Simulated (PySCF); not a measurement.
C4H14B2, singlet, at a GFN2-xTB geometry. Base run: DF-B3LYP/STO-3G run with PySCF.

Input for PySCF:
```python
from pyscf import gto, scf, dft

mol = gto.M(
    atom='''
B     0.92295341   -0.01444142   -0.00097291
B    -0.92295341    0.01444142    0.00097291
H     0.01500207    0.95935523   -0.00846972
C     1.76753121   -0.01562011    1.36148449
H     2.40450873   -0.89582193    1.43186004
H     1.14885559    0.00194786    2.25555248
H     2.43173645    0.84534116    1.41648808
C     1.76428106   -0.03964205   -1.36520747
H     2.40110750   -0.92096052   -1.42158252
H     2.42833522    0.82020257   -1.43695448
H     1.14347559   -0.03781590   -2.25796889
H    -0.01500207   -0.95935523    0.00846972
C    -1.76428106    0.03964205    1.36520747
H    -2.42833522   -0.82020257    1.43695448
H    -2.40110750    0.92096052    1.42158252
H    -1.14347559    0.03781590    2.25796889
C    -1.76753121    0.01562011   -1.36148449
H    -2.43173645   -0.84534116   -1.41648808
H    -1.14885559   -0.00194786   -2.25555248
H    -2.40450873    0.89582193   -1.43186004
''',
    basis='sto-3g',
    verbose=4,
    max_memory=1800,
)

mf = dft.RKS(mol)
mf.xc = 'b3lyp'
mf = mf.density_fit(auxbasis='def2-universal-jkfit')
mf.kernel()
```

The job was repeated with other settings on one machine. Differences are taken from the largest basis of the Pople family in the series, which isn't the basis-set limit (6-311+G(2d,p): -8.205 eV). The cheapest run took about 12 core-seconds (a rough figure).

```tsv
setting	basis functions	cost, times the cheapest (rough)	difference in HOMO energy (eV)
STO-3G	44	1	1.287
6-31G	82	1	0.245
6-31G*	112	2	0.291
6-31G**	154	2	0.286
6-311G**	192	3	0.021
6-311+G(2d,p)	246	4	reference
```

Times come from a shared machine, hold the start-up and are rough.
